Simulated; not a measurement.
The uranium ion U+, 91 electrons, occupied as [Rn] 5f3 7s2 (the NIST ground configuration). All-electron calculation, scalar-relativistic Kohn-Sham, LDA (Slater exchange, Perdew-Wang correlation), spin-polarised, spherical densities, finite nucleus; open shells are filled with parallel spins first (spin-orbit coupling, left out, can overturn this in heavy ions); Fermi nuclear charge, rms radius 5.8571 fm. Program: a radial shooting solver on a logarithmic mesh with Libxc functionals.

Radial electron density D(r) = 4 pi r^2 rho(r):

r (bohr),D(r) (e/bohr),spin D(r)
0.002663,69.03,-0.00000299
0.003638,91.35,-0.00000580
0.00501,113.7,-0.0000125
0.006845,129.1,-0.0000281
0.009426,132.2,-0.0000655
0.01298,123.3,-0.000149
0.01773,116.8,-0.000316
0.02442,133.0,-0.000657
0.03336,167.4,-0.00130
0.04595,179.0,-0.00215
0.06277,151.7,0.000412
0.08644,149.3,0.0271
0.1181,173.9,0.130
0.1626,133.9,0.354
0.224,108.0,0.541
0.306,124.0,0.360
0.4214,74.55,-0.000316
0.5756,41.82,0.422
0.7927,33.17,1.74
1.083,18.01,2.40
1.491,10.31,1.77
2.038,5.100,0.787
2.806,1.829,0.222
3.864,0.7778,0.0334
5.279,0.2268,-0.00360
7.27,0.02154,-0.00128
9.932,0.0005221,-0.0000529

D(r) has 4 maxima, at r = 0.00863, 0.0424, 0.118, 0.292 bohr, and minima at 0.0173, 0.0748, 0.208 bohr, inside which lie 1.84, 10.85, 30.07 electrons.

Cost: the calculation behind this needed 0.31 s (wall time) on one thread (processor not recorded).
